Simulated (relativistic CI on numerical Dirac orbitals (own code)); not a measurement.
Fm XV: computed level list

These numbers are calculated, not measured: Dirac-Coulomb-Breit CI, separate exchange-only KLI orbitals for each configuration, QED by a radiative potential, unscaled Slater integrals (own radial code, finite nucleus).

CI space (outside the closed core [Xe] 4f14 5d10): 5f⁵6s²6p, 5f⁶6s², 5f⁷6s, 5f⁵6s²7s, 5f⁵6s²8s. The list is cut by size and lacks configurations that can hold low levels.

| No. | Configuration | Term | J | E (eV) | % | Next component (%) | Landé g |
| --- | --- | --- | --- | --- | --- | --- | --- |
| 1 | 5f⁵6s²6p | ⁷I | 3 | 0.0000 | 43 | 34 ⁵H | 0.476 |
| 2 | 5f⁵6s²6p | ⁵G | 2 | 1.2616 | 45 | 21 ⁷H | 0.443 |
| 3 | 5f⁵6s²6p | ⁷I | 4 | 1.3882 | 53 | 23 ⁵H | 0.826 |
| 4 | 5f⁵6s²6p | ⁵G | 3 | 1.6949 | 26 | 13 ⁷H | 0.947 |
| 5 | 5f⁵6s²6p | ⁷G | 1 | 2.0952 | 52 | 32 ⁵F | -0.130 |
| 6 | 5f⁵6s²6p | ⁷G | 2 | 2.1532 | 35 | 21 ⁵F | 0.887 |
| 7 | 5f⁵6s²6p | ⁷I | 5 | 2.4042 | 44 | 16 ⁵I | 1.015 |
| 8 | 5f⁵6s²6p | ⁷G | 3 | 3.0733 | 24 | 21 ⁵G | 1.117 |
| 9 | 5f⁵6s²6p | ⁷I | 6 | 3.1774 | 28 | 22 ⁵I | 1.097 |
| 10 | 5f⁵6s²6p | ⁵G | 4 | 3.2341 | 31 | 22 ⁷G | 1.179 |
| 11 | 5f⁵6s²6p | ⁵I | 7 | 3.7546 | 22 | 12 ⁵K | 1.101 |
| 12 | 5f⁵6s²6p | ⁵G | 3 | 3.7708 | 16 | 14 ⁵D | 1.191 |
| 13 | 5f⁵6s²6p | ³M | 8 | 3.7900 | 20 | 16 ⁵N | 1.006 |
| 14 | 5f⁵6s²6p | ⁵D | 2 | 3.8046 | 23 | 15 ⁵F | 1.154 |
| 15 | 5f⁵6s²6p | ⁵D | 1 | 3.9978 | 34 | 27 ⁷F | 1.176 |
| 16 | 5f⁵6s²6p | ⁷G | 4 | 4.0886 | 22 | 20 ⁵G | 1.243 |
| 17 | 5f⁵6s²6p | ⁵D | 0 | 4.1027 | 43 | 35 ⁷F |  |
| 18 | 5f⁵6s²6p | ⁵G | 5 | 4.3772 | 26 | 20 ⁷G | 1.223 |
| 19 | 5f⁵6s²6p | ⁵G | 2 | 4.6994 | 27 | 18 ⁷G | 0.883 |
| 20 | 5f⁵6s²6p | ⁵H | 3 | 4.7019 | 20 | 17 ³G | 0.856 |
| 21 | 5f⁵6s²6p | ⁷G | 5 | 4.9869 | 20 | 18 ⁵G | 1.225 |
| 22 | 5f⁵6s²6p | ⁵L | 6 | 5.0329 | 23 | 14 ³K | 1.037 |
| 23 | 5f⁵6s²6p | ⁵M | 7 | 5.1664 | 30 | 18 ³L | 0.960 |
| 24 | 5f⁵6s²6p | ⁷D | 4 | 5.1904 | 18 | 15 ⁵D | 1.324 |
| 25 | 5f⁵6s²6p | ⁵K | 5 | 5.2368 | 37 | 25 ³I | 0.899 |
| 26 | 5f⁵6s²6p | ⁵N | 8 | 5.2502 | 23 | 22 ⁵I | 1.054 |
| 27 | 5f⁵6s²6p | ³D | 1 | 5.2647 | 37 | 17 ⁵F | 0.661 |
| 28 | 5f⁵6s²6p | ⁵H | 6 | 5.3710 | 15 | 15 ⁵L | 1.085 |
| 29 | 5f⁵6s²6p | ⁵H | 7 | 5.4469 | 20 | 17 ⁷G | 1.122 |
| 30 | 5f⁵6s²6p | ⁵G | 2 | 5.4881 | 22 | 15 ⁵D | 1.309 |

Energies count from the lowest computed level.

The mean weight of the leading LS term, summed over parents, in these 30 levels is 29 %, and that of the leading jj configuration (from the same eigenvectors) 57 %, so jj coupling describes them better and the LS labels are nominal.

At this charge energies of transitions that change n are usually good to better than 1 %, and those within a shell (Δn = 0) to a few per cent. Terms inside the open d or f shell come out 10 to 20 % too wide with unscaled integrals. Levels and lines within the n = 5 or 6 shells can be off by up to 10 % or somewhat more, and those that change n by about 2 %, since core polarisation is missing.

LS names give the leading component of a level, which can be under half, so a name can repeat, a term be missing and a line seem to break the LS rules.

Timing: the calculation behind this needed 1.9 s (wall time) on one thread (processor not recorded).
